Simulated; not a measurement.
Job for the program: U-B3LYP/def2-TZVPP on H5InO (SMILES O.[InH3]), a point of a bond scan (R = 1.688 Å). Elements past Kr take the def2 small-core potentials; no spin–orbit coupling.

Input:
```yaml
crystal:
  periodic: [false, false, false]
  atoms:
    - {symbol: In, position_ang: [-0.36095221, 0.17309919, -0.05440383]}
    - {symbol: H, position_ang: [-0.82083159, 0.51181412, 1.57891590]}
    - {symbol: H, position_ang: [0.36856977, 1.41742178, -1.02914216]}
    - {symbol: H, position_ang: [-0.94566902, -1.26456799, -0.84299448]}
    - {symbol: O, position_ang: [1.83588546, -0.87356374, 0.37552369]}
    - {symbol: H, position_ang: [3.06540748, -0.01987839, -0.40538121]}
    - {symbol: H, position_ang: [1.85903622, -1.77227471, 0.02552668]}
basis:
  gaussian:
    orbitals: def2-TZVPP
hamiltonian:
  xc: {name: B3LYP}
magnetization: {spin_polarized: true, initial_magnetization: 0}
```

The log:

```
WARN dft: RAYON_NUM_THREADS=1 ignored (pool sized by the plan → 1); use --threads N
Functional definition: B3LYP
integrals: 0.05 GiB planned
911 factors; their error is unknown
mean field: 0.65 GiB planned
mean field evaluation 1: about -7293.6178 eV, gradient 4.2e1 eV
mean field evaluation 2: about -7251.0458 eV, gradient 9.8e1 eV
mean field evaluation 4: about -7300.9784 eV, gradient 6.0e0 eV
mean field evaluation 8: about -7301.1316 eV, gradient 1.7e-1 eV
mean field evaluation 16: about -7301.1676 eV, gradient 1.3e-4 eV
mean field evaluation 32: about -7301.1723 eV, gradient 2.1e-5 eV
mean field -7301.17227678 eV, -268.3131322594 hartree, gradient 2.6e-5 eV, S^2 0.065520; 3 other end points of the search recorded, 0 dependent functions left out
reference -7301.17256972 eV, -268.3131430249 hartree; 17, 17 occupied and 134, 134 virtual orbitals, 911 factors
Total energy: -7301.17256972 eV, -268.3131430249 hartree
```

The run converged.

Cost: around 24 core-seconds (rough).
